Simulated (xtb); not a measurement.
Someone meant to run GFN2-xTB in xtb on C$_{2}$F$_{3}$O$_{2}$, charge -1, singlet, geometry from GFN2-xTB (a state made from the parent by changing its charge).

The xtb input:
```
$ xtb mol.xyz --gfn 2 --chrg 0 --uhf 0 --json

# file mol.xyz
7

O      1.46064015    -1.26075785     0.19324123
C      1.11662273    -0.10515873     0.01193788
O      1.70559003     0.94756873    -0.16051919
C     -0.52725742     0.05945993    -0.00506733
F     -1.12424353    -0.41863818     1.11869787
F     -0.96678271     1.33724450    -0.11999282
F     -1.11631080    -0.60975015    -1.03237168
```

It wrote (shortened):

```
   ID    Z sym.   atoms
    1    8 O      1, 3
    2    6 C      2, 4
    3    9 F      5-7

           -------------------------------------------------
          |                Calculation Setup                |
           -------------------------------------------------

           -------------------------------------------------
          |                 G F N 2 - x T B                 |
           -------------------------------------------------

          ...................................................
          :                      SETUP                      :
          :.................................................:
          :  # basis functions                  28          :
          :  # atomic orbitals                  28          :
          :  # shells                           14          :
          :  # electrons                        41          :
          :  max. iterations                   250          :
          :  Hamiltonian                  GFN2-xTB          :
          :  restarted?                      false          :
          :  GBSA solvation                  false          :
          :  PC potential                    false          :
          :  electronic temp.          300.0000000     K    :
          :  accuracy                    1.0000000          :
          :  -> integral cutoff          0.2500000E+02      :
          :  -> integral neglect         0.1000000E-07      :
          :  -> SCF convergence          0.1000000E-05 Eh   :
          :  -> wf. convergence          0.1000000E-03 e    :
          :  Broyden damping             0.4000000          :
          :  net charge                          0          :
          :  unpaired electrons                  0          :
          ...................................................

 iter      E             dE          RMSdq      gap      omega  full diag
   1    -26.5574154 -0.265574E+02  0.576E+00    5.00       0.0  T
   2    -26.6128097 -0.553943E-01  0.286E+00    5.16       1.0  T
   3    -26.6172614 -0.445171E-02  0.173E+00    5.26       1.0  T
   4    -26.6197919 -0.253046E-02  0.142E-01    5.24       1.0  T
   5    -26.6197709  0.210072E-04  0.137E-01    5.23       1.0  T
   6    -26.6198758 -0.104937E-03  0.585E-02    5.22       1.0  T
   7    -26.6198940 -0.182153E-04  0.216E-02    5.22       1.7  T
   8    -26.6198939  0.120863E-06  0.763E-03    5.22       5.0  T
   9    -26.6198942 -0.323613E-06  0.948E-04    5.22      39.9  T
[...]
         :: total energy             -26.518889196680 Eh    ::
[...]
             Fermi-level           -0.4579587 Eh          -12.4617 eV

     #   Z          covCN         q      C6AA      α(0)
     1   8 O        0.856    -0.260    19.079     5.856
     2   6 C        2.660     0.396    20.307     7.373
     3   8 O        0.856    -0.261    19.095     5.859
     4   6 C        3.300     0.477    17.872     6.769
     5   9 F        0.788    -0.118    10.419     3.813
     6   9 F        0.789    -0.116    10.407     3.811
     7   9 F        0.788    -0.118    10.423     3.814

 Mol. C6AA /au·bohr⁶  :        728.380711
 Mol. C8AA /au·bohr⁸  :      15745.076437
 Mol. α(0) /au        :         37.293652

Wiberg/Mayer (AO) data.
largest (>0.10) Wiberg bond orders for each atom

 ---------------------------------------------------------------------------
     #   Z sym  total        # sym  WBO       # sym  WBO       # sym  WBO
 ---------------------------------------------------------------------------
     1   8 O    2.233 --     2 C    1.644     3 O    0.429
     2   6 C    3.949 --     3 O    1.651     1 O    1.644     4 C    0.616
     3   8 O    2.234 --     2 C    1.651     1 O    0.429
     4   6 C    3.798 --     6 F    1.017     5 F    1.013     7 F    1.011
                             2 C    0.616
     5   9 F    1.191 --     4 C    1.013
     6   9 F    1.191 --     4 C    1.017
     7   9 F    1.190 --     4 C    1.011
 ---------------------------------------------------------------------------

Topologies differ in total number of bonds
Writing topology from bond orders to xtbtopo.mol

molecular dipole:
                 x           y           z       tot (Debye)
 q only:       -0.487       0.062      -0.003
   full:       -0.449       0.060      -0.003       1.152
molecular quadrupole (traceless):
                xx          xy          yy          xz          yz          zz
 q only:       -1.749       0.055      -0.795       0.016       0.546       2.544
  q+dip:       -1.243      -0.099      -2.081       0.054       0.884       3.324
   full:       -1.457      -0.136      -2.540       0.065       1.070       3.997

           -------------------------------------------------
          | TOTAL ENERGY              -26.518889196680 Eh   |
          | GRADIENT NORM               0.116768417390 Eh/α |
          | HOMO-LUMO GAP               5.218171260453 eV   |
           -------------------------------------------------

normal termination of xtb
```

Task: Why isn't this the intended calculation, and what should change?

Result: The charge was typed as 0. The run ends without an error, but with the wrong result: -26.51889 Eh against -26.88003 Eh for the correct input (226.6 kcal/mol). Signs: gap 5.22 eV in place of 5.30 eV; gradient norm 0.117 Eh/bohr in place of 0.000 Eh/bohr. Mend: --chrg -1.
```diff
-$ xtb mol.xyz --gfn 2 --chrg 0 --uhf 0 --json
+$ xtb mol.xyz --gfn 2 --chrg -1 --uhf 0 --json
```
